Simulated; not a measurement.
Basis sets compared for [W(OAc)(CO)5]- (C7H3O7W⁻). The state is a singlet with charge -1. Geometry PBE-D4/def2-SVP. The program on 4 threads of Intel Xeon 6975P-C on a shared host; times are rough, and most runs start from earlier orbitals.

```xyz
18

W     0.5350   -1.0533   -0.1572
O    -1.0278    0.4616    0.2316
C    -0.7242    1.7215    0.2530
C    -1.9330    2.6343    0.5072
O     0.4035    2.2119    0.0809
H    -1.6057    3.6799    0.6565
H    -2.5054    2.2820    1.3889
H    -2.6222    2.5873   -0.3616
C     1.9245   -2.4383   -0.5041
O     2.7603   -3.2446   -0.7107
C    -0.7102   -2.0402   -1.4550
O    -1.3759   -2.6553   -2.1962
C     1.8495   -0.0964    1.1330
O     2.6440    0.3675    1.8482
C    -0.1905   -2.2225    1.3646
O    -0.5647   -2.9397    2.2110
C     1.3234    0.0877   -1.7010
O     1.8194    0.6565   -2.5891
```

In the def2 sets W takes a core potential; there is no spin–orbit coupling.

| level | functions | energy (Eh) | HOMO (eV) | LUMO (eV) | wall time |
| --- | --- | --- | --- | --- | --- |
| PBE-D4/def2-SVP | 243 | -861.1088 | -1.21 | 1.29 | 2.6 s |
| PBE0-D4/def2-SVP | 243 | -860.9982 | -2.15 | 1.95 | 4.8 s |

Q: Estimate the rows for PBE-D4/def2-SVPD, PBE0-D4/def2-SVPD.

A: 
| level | functions | energy (Eh) | HOMO (eV) | LUMO (eV) | wall time |
| --- | --- | --- | --- | --- | --- |
| PBE-D4/def2-SVPD | 360 | -861.1720 | -1.63 | 0.86 | 4.9 s |
| PBE0-D4/def2-SVPD | 360 | -861.0542 | -2.47 | 1.61 | 13 s |
